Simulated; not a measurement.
The numbers below are computed, except where a source is named.
Rg, 111 electrons, occupied as [Hg] 5f14 6p5 6d10 7s2 (a chosen configuration; the ground configuration is not known).

Level of theory: Dirac Kohn-Sham, PBEsol, spin-unpolarised, spherical densities, finite nucleus; open shells fill j = l - 1/2 first; Fermi nuclear charge, rms radius 6.05 fm (estimated from 0.836 A^(1/3) + 0.57 fm) (a radial shooting solver on a logarithmic mesh with Libxc functionals).

Energy parts (eV):
| part | energy |
|---|---|
| total | -1256770.28 |
| kinetic | 1774980.21 |
| electron-nucleus | -3463154.48 |
| Hartree | 449896.98 |
| exchange-correlation | -18492.99 |

Orbitals (lengths in bohr, moments of r in powers of bohr):
[
 {"orbital": "1s1/2", "occ.": "2", "eigenvalue (eV)": "-186659.5", "<r^2>": "0.0001457"},
 {"orbital": "2s1/2", "occ.": "2", "eigenvalue (eV)": "-37747.79", "<r^2>": "0.002071"},
 {"orbital": "2p1/2", "occ.": "2", "eigenvalue (eV)": "-36790.44", "<r^2>": "0.001336"},
 {"orbital": "2p3/2", "occ.": "4", "eigenvalue (eV)": "-26496.91", "<r^2>": "0.002484"},
 {"orbital": "3s1/2", "occ.": "2", "eigenvalue (eV)": "-10080.41", "<r^2>": "0.01367"},
 {"orbital": "3p1/2", "occ.": "2", "eigenvalue (eV)": "-9605.829", "<r^2>": "0.01193"},
 {"orbital": "3p3/2", "occ.": "4", "eigenvalue (eV)": "-7123.538", "<r^2>": "0.01790"},
 {"orbital": "3d3/2", "occ.": "4", "eigenvalue (eV)": "-6371.026", "<r^2>": "0.01311"},
 {"orbital": "3d5/2", "occ.": "6", "eigenvalue (eV)": "-5941.630", "<r^2>": "0.01463"},
 {"orbital": "4s1/2", "occ.": "2", "eigenvalue (eV)": "-2858.121", "<r^2>": "0.06157"},
 {"orbital": "4p1/2", "occ.": "2", "eigenvalue (eV)": "-2625.337", "<r^2>": "0.05970"},
 {"orbital": "4p3/2", "occ.": "4", "eigenvalue (eV)": "-1921.128", "<r^2>": "0.08388"},
 {"orbital": "4d3/2", "occ.": "4", "eigenvalue (eV)": "-1556.520", "<r^2>": "0.07974"},
 {"orbital": "4d5/2", "occ.": "6", "eigenvalue (eV)": "-1441.603", "<r^2>": "0.08665"},
 {"orbital": "4f5/2", "occ.": "6", "eigenvalue (eV)": "-962.6439", "<r^2>": "0.07448"},
 {"orbital": "4f7/2", "occ.": "8", "eigenvalue (eV)": "-928.9762", "<r^2>": "0.07751"},
 {"orbital": "5s1/2", "occ.": "2", "eigenvalue (eV)": "-730.7452", "<r^2>": "0.2391"},
 {"orbital": "5p1/2", "occ.": "2", "eigenvalue (eV)": "-627.0561", "<r^2>": "0.2483"},
 {"orbital": "5p3/2", "occ.": "4", "eigenvalue (eV)": "-426.9257", "<r^2>": "0.3461"},
 {"orbital": "5d3/2", "occ.": "4", "eigenvalue (eV)": "-275.3400", "<r^2>": "0.3928"},
 {"orbital": "5d5/2", "occ.": "6", "eigenvalue (eV)": "-246.8453", "<r^2>": "0.4279"},
 {"orbital": "6s1/2", "occ.": "2", "eigenvalue (eV)": "-128.2344", "<r^2>": "1.010"},
 {"orbital": "6p1/2", "occ.": "2", "eigenvalue (eV)": "-91.4420", "<r^2>": "1.161"},
 {"orbital": "5f5/2", "occ.": "6", "eigenvalue (eV)": "-69.1767", "<r^2>": "0.6069"},
 {"orbital": "5f7/2", "occ.": "8", "eigenvalue (eV)": "-63.3281", "<r^2>": "0.6372"},
 {"orbital": "6p3/2", "occ.": "3", "eigenvalue (eV)": "-50.8423", "<r^2>": "1.770"},
 {"orbital": "6d3/2", "occ.": "4", "eigenvalue (eV)": "-9.9724", "<r^2>": "3.377"},
 {"orbital": "7s1/2", "occ.": "2", "eigenvalue (eV)": "-9.1735", "<r^2>": "7.107"},
 {"orbital": "6d5/2", "occ.": "6", "eigenvalue (eV)": "-7.0001", "<r^2>": "4.067"},
 {"orbital": "7p1/2", "occ.": "0", "eigenvalue (eV)": "-2.7014", "<r^2>": "13.22"}
]

The highest occupied level is 6d5/2 at -7.000 eV. The electron density at the nucleus is 3.194e+07 e/bohr^3.

The run behind this needed 0.22 s (wall time) on one thread (processor not recorded).
